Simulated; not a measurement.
## Molecular dynamics of HPb16O2

The input (input.yaml):

```yaml
crystal:
  lattice:
    - [9.9, 0.0, 0.0]
    - [0.0, 7.000357, 0.0]
    - [0.0, 0.0, 18.250268]
  atoms:
    - { symbol: Pb, position: [0.25, 0.25, 0.0547937] }
    - { symbol: Pb, position: [0.75, 0.25, 0.0547937] }
    - { symbol: Pb, position: [0.25, 0.75, 0.0547937] }
    - { symbol: Pb, position: [0.75, 0.75, 0.0547937] }
    - { symbol: Pb, position: [0.0, 0.0, 0.1506876] }
    - { symbol: Pb, position: [0.5, 0.0, 0.1506876] }
    - { symbol: Pb, position: [0.0, 0.5, 0.1506876] }
    - { symbol: Pb, position: [0.5, 0.5, 0.1506876] }
    - { symbol: Pb, position: [0.25, 0.25, 0.2465815] }
    - { symbol: Pb, position: [0.75, 0.25, 0.2465815] }
    - { symbol: Pb, position: [0.25, 0.75, 0.2465815] }
    - { symbol: Pb, position: [0.75, 0.75, 0.2465815] }
    - { symbol: Pb, position: [0.0, 0.0, 0.3424754] }
    - { symbol: Pb, position: [0.5, 0.0, 0.3424754] }
    - { symbol: Pb, position: [0.0, 0.5, 0.3424754] }
    - { symbol: Pb, position: [0.5, 0.5, 0.3424754] }
    - { symbol: O, position: [0.161148, 0.8339468, 0.5147491] }
    - { symbol: O, position: [0.0815192, 0.9218364, 0.5695428] }
    - { symbol: H, position: [0.0178161, 0.992148, 0.542146] }
basis:
  ecutwfc: 420.0
kpoints:
  mp_grid: { grid: [1, 2, 1] }
hamiltonian:
  xc: pbe
scf:
  occupations: { method: fermi_dirac, width: 0.05 }
  lower_state_search: "off"
md:
  timestep: 0.75
  n_steps: 360
  ensemble: nve
  initial_velocities: zero
  seed: 102163
  initial_site_velocities:
    - { site: 16, velocity: [0.0, 0.0, -0.015293] }
    - { site: 17, velocity: [0.0, 0.0, -0.015293] }
    - { site: 18, velocity: [0.0, 0.0, -0.015293] }
  constraints: [{ sites: [0, 1, 2, 3] }]
```

Command:

```bash
$ dft run input.yaml --threads 2 --pin off --max-ram 5120MiB --backend cpu --events-out ev --progress --plain --runs-dir out
```

It starts from an unrelaxed structure (largest force component 1.58 eV/Å).

Output, in part (step lines):

```
md step     0: t =     0.00 fs  T =   206.3 K  F+E_penalty+E_count = -191643.98365136 eV  E_kin = 0.400025 eV  conserved = -191643.58362650 eV  (18 SCF iters)
md step     1: t =     0.75 fs  T =   212.0 K  F+E_penalty+E_count = -191643.99534290 eV  E_kin = 0.411049 eV  conserved = -191643.58429396 eV  (10 SCF iters)
md step     2: t =     1.50 fs  T =   221.4 K  F+E_penalty+E_count = -191644.01466660 eV  E_kin = 0.429277 eV  conserved = -191643.58538926 eV  (11 SCF iters)
md step     3: t =     2.25 fs  T =   226.7 K  F+E_penalty+E_count = -191644.02518753 eV  E_kin = 0.439517 eV  conserved = -191643.58567008 eV  (12 SCF iters)
md step     4: t =     3.00 fs  T =   225.2 K  F+E_penalty+E_count = -191644.02172532 eV  E_kin = 0.436633 eV  conserved = -191643.58509189 eV  (12 SCF iters)
md step     5: t =     3.75 fs  T =   220.7 K  F+E_penalty+E_count = -191644.01221707 eV  E_kin = 0.427891 eV  conserved = -191643.58432651 eV  (9 SCF iters)
md step     6: t =     4.50 fs  T =   218.8 K  F+E_penalty+E_count = -191644.00815642 eV  E_kin = 0.424238 eV  conserved = -191643.58391861 eV  (5 SCF iters)
md step     7: t =     5.25 fs  T =   222.7 K  F+E_penalty+E_count = -191644.01587990 eV  E_kin = 0.431808 eV  conserved = -191643.58407149 eV  (3 SCF iters)
[... lines left out ...]
md step   359: t =   269.25 fs  T =  1205.4 K  F+E_penalty+E_count = -191645.92240690 eV  E_kin = 2.337071 eV  conserved = -191643.58533626 eV  (4 SCF iters)
md step   360: t =   270.00 fs  T =  1209.3 K  F+E_penalty+E_count = -191645.93067300 eV  E_kin = 2.344662 eV  conserved = -191643.58601096 eV  (8 SCF iters)
```

The steps, from the saved trajectory:

```json
{"time (fs)": "0.0", "T (K)": "206", "potential energy less start (eV)": "0.000", "conserved less start (meV/atom)": "0.00"}
{"time (fs)": "9.0", "T (K)": "234", "potential energy less start (eV)": "-0.054", "conserved less start (meV/atom)": "-0.01"}
{"time (fs)": "18.0", "T (K)": "268", "potential energy less start (eV)": "-0.121", "conserved less start (meV/atom)": "-0.05"}
{"time (fs)": "27.0", "T (K)": "330", "potential energy less start (eV)": "-0.242", "conserved less start (meV/atom)": "-0.09"}
{"time (fs)": "36.0", "T (K)": "412", "potential energy less start (eV)": "-0.400", "conserved less start (meV/atom)": "-0.10"}
{"time (fs)": "45.0", "T (K)": "546", "potential energy less start (eV)": "-0.661", "conserved less start (meV/atom)": "-0.11"}
{"time (fs)": "54.0", "T (K)": "721", "potential energy less start (eV)": "-1.000", "conserved less start (meV/atom)": "-0.11"}
{"time (fs)": "63.0", "T (K)": "838", "potential energy less start (eV)": "-1.228", "conserved less start (meV/atom)": "-0.12"}
{"time (fs)": "72.0", "T (K)": "639", "potential energy less start (eV)": "-0.842", "conserved less start (meV/atom)": "-0.10"}
{"time (fs)": "81.0", "T (K)": "439", "potential energy less start (eV)": "-0.452", "conserved less start (meV/atom)": "-0.07"}
{"time (fs)": "90.0", "T (K)": "696", "potential energy less start (eV)": "-0.952", "conserved less start (meV/atom)": "-0.07"}
{"time (fs)": "99.0", "T (K)": "897", "potential energy less start (eV)": "-1.341", "conserved less start (meV/atom)": "-0.07"}
{"time (fs)": "108.0", "T (K)": "728", "potential energy less start (eV)": "-1.012", "conserved less start (meV/atom)": "-0.03"}
{"time (fs)": "117.0", "T (K)": "610", "potential energy less start (eV)": "-0.784", "conserved less start (meV/atom)": "-0.02"}
{"time (fs)": "126.0", "T (K)": "678", "potential energy less start (eV)": "-0.915", "conserved less start (meV/atom)": "-0.02"}
{"time (fs)": "135.0", "T (K)": "685", "potential energy less start (eV)": "-0.929", "conserved less start (meV/atom)": "-0.05"}
{"time (fs)": "144.0", "T (K)": "761", "potential energy less start (eV)": "-1.077", "conserved less start (meV/atom)": "-0.08"}
{"time (fs)": "153.0", "T (K)": "872", "potential energy less start (eV)": "-1.293", "conserved less start (meV/atom)": "-0.10"}
{"time (fs)": "162.0", "T (K)": "862", "potential energy less start (eV)": "-1.274", "conserved less start (meV/atom)": "-0.10"}
{"time (fs)": "171.0", "T (K)": "954", "potential energy less start (eV)": "-1.452", "conserved less start (meV/atom)": "-0.11"}
{"time (fs)": "180.0", "T (K)": "1095", "potential energy less start (eV)": "-1.726", "conserved less start (meV/atom)": "-0.12"}
{"time (fs)": "189.0", "T (K)": "973", "potential energy less start (eV)": "-1.488", "conserved less start (meV/atom)": "-0.09"}
{"time (fs)": "198.0", "T (K)": "1025", "potential energy less start (eV)": "-1.589", "conserved less start (meV/atom)": "-0.10"}
{"time (fs)": "207.0", "T (K)": "866", "potential energy less start (eV)": "-1.279", "conserved less start (meV/atom)": "-0.02"}
{"time (fs)": "216.0", "T (K)": "767", "potential energy less start (eV)": "-1.089", "conserved less start (meV/atom)": "-0.05"}
{"time (fs)": "225.0", "T (K)": "824", "potential energy less start (eV)": "-1.199", "conserved less start (meV/atom)": "-0.09"}
{"time (fs)": "234.0", "T (K)": "972", "potential energy less start (eV)": "-1.486", "conserved less start (meV/atom)": "-0.10"}
{"time (fs)": "243.0", "T (K)": "1185", "potential energy less start (eV)": "-1.900", "conserved less start (meV/atom)": "-0.12"}
{"time (fs)": "252.0", "T (K)": "1098", "potential energy less start (eV)": "-1.731", "conserved less start (meV/atom)": "-0.13"}
{"time (fs)": "261.0", "T (K)": "976", "potential energy less start (eV)": "-1.494", "conserved less start (meV/atom)": "-0.09"}
{"time (fs)": "270.0", "T (K)": "1209", "potential energy less start (eV)": "-1.947", "conserved less start (meV/atom)": "-0.13"}
```

The run went to its last step. The conserved energy stayed within 0.16 meV per atom of its start (net change -0.13 meV per atom), so the integration is sound. A run of 0.27 ps of so small a system gives no equilibrium averages. Limits of this set-up: coarse k mesh, thin slab, slab without dipole correction, odd electron count without spin.

Mean squared displacements from the first frame to the last: Pb 0.12 Å², O 17.44 Å², H 8.97 Å².

Last frame:

```xyz
19
Lattice="9.9000 0.0000 0.0000 0.0000 7.0004 0.0000 0.0000 0.0000 18.2503" Properties=species:S:1:pos:R:3
Pb 2.475 1.750 1.000
Pb 7.425 1.750 1.000
Pb 2.475 5.250 1.000
Pb 7.425 5.250 1.000
Pb 0.120 -0.008 2.404
Pb 5.079 -0.009 2.489
Pb 0.014 3.484 2.644
Pb 4.982 3.510 2.597
Pb 2.390 1.717 4.368
Pb 7.220 1.780 4.304
Pb 2.478 5.255 4.356
Pb 7.365 5.255 4.285
Pb -0.311 0.158 5.436
Pb 4.888 -0.033 5.592
Pb 0.088 3.668 5.980
Pb 4.955 3.521 5.798
O 3.029 2.985 5.915
O 2.646 4.916 7.780
H 2.355 5.304 8.658
```

The run took 32 min on 2 threads of Intel(R) Xeon(R) Platinum 8488C (Sapphire Rapids), with other jobs on the host, peak memory 2.3 GiB.
